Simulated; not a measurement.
A nudged elastic band was laid between two geometries of Cl2Sn + H4Si (8 atoms, charge 0, multiplicity 1).

Theory: RKS B3LYP-D4/def2-SVP.

```yaml
movable_images: 5
climbing_image: yes
spring: 5.0 eV/Å²
optimiser: quadratic models (default)
start_path: through a guess of the saddle point
force_threshold: 0.05 eV/Å
iteration_limit: 60
end_points: relaxed
```

Initial state:

```xyz
8
Properties=species:S:1:pos:R:3
Sn -0.082 -0.749 -2.339
Cl 0.226 -2.516 -0.704
Cl -2.357 -0.137 -1.800
H 0.666 0.732 -0.489
Si 0.431 0.668 1.002
H -0.869 0.002 1.247
H 1.569 -0.077 1.598
H 0.415 2.078 1.486
```

Final state:

```xyz
8
Properties=species:S:1:pos:R:3
Sn 0.020 -0.292 -1.144
Cl 0.206 -2.659 -1.107
Cl -2.187 0.190 -1.876
H 1.061 0.244 -2.400
Si 0.204 0.522 1.301
H -0.867 -0.165 2.071
H 1.549 0.161 1.826
H 0.013 1.999 1.329
```

Task: Which bonds break or form, and what moves?

Result: Bonds broken: H4–Si5. Bonds formed: Sn1–H4, Sn1–Si5. Cl2Sn + H4Si becomes Cl2H4SiSn.

Task: What energy profile does the band end with?

Result: It converged. The highest image is number 3 of 0 to 6, 66.8 kcal/mol above the first end and 54.7 kcal/mol above the last; the last end lies 12.1 kcal/mol above the first. Neighbouring images differ by up to 1.5 eV, so the band resolves the path poorly. A vibrational analysis at the climbing image gives one clearly imaginary mode, 903i cm⁻¹: a first-order saddle point. The orbitals stay closed-shell, which can raise the energy where a bond breaks towards radicals; this wasn't checked here.

```json
{"image": "0", "path coordinate (Å)": "0.00", "energy (kcal/mol)": "0.0", "H4–Si5 (Å)": "1.51", "Sn1–H4 (Å)": "2.49", "Sn1–Si5 (Å)": "3.67"}
{"image": "1", "path coordinate (Å)": "0.64", "energy (kcal/mol)": "0.8", "H4–Si5 (Å)": "1.53", "Sn1–H4 (Å)": "2.29", "Sn1–Si5 (Å)": "3.49"}
{"image": "2", "path coordinate (Å)": "1.28", "energy (kcal/mol)": "31.5", "H4–Si5 (Å)": "1.99", "Sn1–H4 (Å)": "1.93", "Sn1–Si5 (Å)": "3.17"}
{"image": "3", "path coordinate (Å)": "1.92", "energy (kcal/mol)": "66.8", "H4–Si5 (Å)": "2.58", "Sn1–H4 (Å)": "1.70", "Sn1–Si5 (Å)": "2.86"}
{"image": "4", "path coordinate (Å)": "2.47", "energy (kcal/mol)": "35.7", "H4–Si5 (Å)": "2.98", "Sn1–H4 (Å)": "1.70", "Sn1–Si5 (Å)": "2.54"}
{"image": "5", "path coordinate (Å)": "3.01", "energy (kcal/mol)": "16.3", "H4–Si5 (Å)": "3.44", "Sn1–H4 (Å)": "1.72", "Sn1–Si5 (Å)": "2.52"}
{"image": "6", "path coordinate (Å)": "3.55", "energy (kcal/mol)": "12.1", "H4–Si5 (Å)": "3.81", "Sn1–H4 (Å)": "1.72", "Sn1–Si5 (Å)": "2.58"}
```

Task: What is the geometry of the highest image?

Result: 
```xyz
8
Properties=species:S:1:pos:R:3
Sn -0.003 -0.443 -1.686
Cl 0.261 -2.647 -0.844
Cl -2.294 0.173 -1.613
H 1.189 0.726 -1.353
Si 0.211 0.455 1.017
H -0.947 -0.208 1.689
H 1.493 0.005 1.639
H 0.090 1.939 1.152
```

The run took 4.8 min on 2 threads of AMD EPYC 9R14 (Zen 4) (shared host), peak memory 0.27 GiB.
